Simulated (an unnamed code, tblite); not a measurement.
Removing and adding an electron: BeMe(CN) (C₂H₃BeN). The state is a singlet with charge 0. Geometry: r2SCAN-D4/def2-TZVP. The unnamed code, gas phase; energy differences of separate SCF runs; the oxidised species was run as a doublet alone; the reduced species was run as a doublet alone.

Cartesian coordinates in Å:
```
Be -0.0043 0.4794 0.0737
C 0.0201 -1.1637 -0.1824
H 0.8542 -1.4728 -0.8217
H -0.8963 -1.5173 -0.6678
H 0.1164 -1.7246 0.7537
C -0.0367 2.1275 0.3342
N -0.0534 3.2715 0.5104
```

The xTB rows come from tblite. Correlated methods freeze 3 core orbitals.

```
               level  −HOMO (eV)  vertical IE (eV)  −LUMO (eV)  vertical EA (eV)  HOMO–LUMO gap (eV)  IE − EA (eV)                       remarks
            GFN1-xTB       11.88             15.29        7.52              4.05                4.36         11.24                             –
            GFN2-xTB       10.59             14.18        6.92              2.88                3.67         11.30                             –
       HF/def2-TZVPD           –                 –           –             -0.93                   –             –  HOMO above zero (-1 doublet)
       HF/def2-TZVPP           –             10.92           –                 –                   –             –                             –
    PBE-D4/def2-TZVP        7.90             11.27        2.33                 –                5.56             –                             –
   PBE-D4/def2-TZVPD        7.91                 –        2.36             -0.10                5.55             –  HOMO above zero (-1 doublet)
 r2SCAN-D4/def2-TZVP        8.19             11.43        2.02                 –                6.17             –                             –
r2SCAN-D4/def2-TZVPD        8.19                 –        2.04             -0.14                6.16             –  HOMO above zero (-1 doublet)
   PBE0-D4/def2-TZVP        9.33             11.76        1.43                 –                7.89             –                             –
  PBE0-D4/def2-TZVPD        9.34                 –        1.46             -0.19                7.88             –  HOMO above zero (-1 doublet)
      MP2/def2-TZVPD           –                 –           –             -0.70                   –             –  HOMO above zero (-1 doublet)
      MP2/def2-TZVPP           –             12.10           –                 –                   –             –                             –
     CCSD/def2-TZVPD           –                 –           –             -0.56                   –             –  HOMO above zero (-1 doublet)
     CCSD/def2-TZVPP           –             11.93           –                 –                   –             –                             –
  CCSD(T)/def2-TZVPD           –                 –           –             -0.53                   –             –  HOMO above zero (-1 doublet)
  CCSD(T)/def2-TZVPP           –             11.97           –                 –                   –             –                             –
```

   A HOMO above zero means that the electron is unbound at that level or that self-interaction error raises the level; the energy of removing that electron tells which. Raw xTB energy differences between charge states are shifted by several eV; the methods need an empirical correction for them. A negative affinity means that the extra electron isn't bound; its size then hangs on the basis.

Time and hardware: timed runs behind this (inputs of 7 atoms), wall time on Arm Neoverse V1. Among them: PBE0-D4/def2-TZVP single point in the unnamed code (2 runs), 0.7 to 2.7 s each on 4 threads; r2SCAN-D4/def2-TZVP single point in the unnamed code (2 runs), 1.2 to 6.5 s each on 4 threads; PBE0-D4/def2-TZVPD single point in the unnamed code (2 runs), 1 to 8.5 s each on 4 threads; r2SCAN-D4/def2-TZVPD single point in the unnamed code (2 runs), 1.5 to 12 s each on 4 threads; CCSD(T)/def2-TZVPD single point in the unnamed code (2 runs), 12 to 76 s each on 4 threads. Each time covers all that its run computed. The hosts were shared, and the unnamed code was a development build.
